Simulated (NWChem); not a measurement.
System: C2H5NOSi; SMILES C[Si@@H]1N=CO1

```xyz
10

C     -0.0511    -1.9651     0.4964
Si     0.0419    -0.3688    -0.4607
N      1.1244     0.9253     0.1152
C      0.0211     1.5439     0.3480
O     -1.1283     0.8376     0.0344
H     -0.0627    -1.7723     1.5739
H      0.8142    -2.6000     0.2703
H     -0.9553    -2.5269     0.2334
H      0.0193    -0.5865    -1.9279
H     -0.1240     2.5470     0.7571
```
Atoms are numbered in this order, from 1.

All runs: NWChem. Pople sets run with spherical d functions. Structure relaxed at the B3LYP/6-31G* (spherical d) level. Level: B3LYP/6-31G* with SMD (1 M gas to 1 M solution), gas-phase geometry. Reactions with the solvent are ignored.

For solvent toluene:

```yaml
solvation free energy (kcal/mol): -3.2
cavity-dispersion-structure term (kcal/mol): 0.3
dipole in solution (D): 2.21
```

Estimate the same quantities for solvent water.


- solvation free energy (kcal/mol): -4.9
- cavity-dispersion-structure term (kcal/mol): 2.8
- dipole in solution (D): 2.38
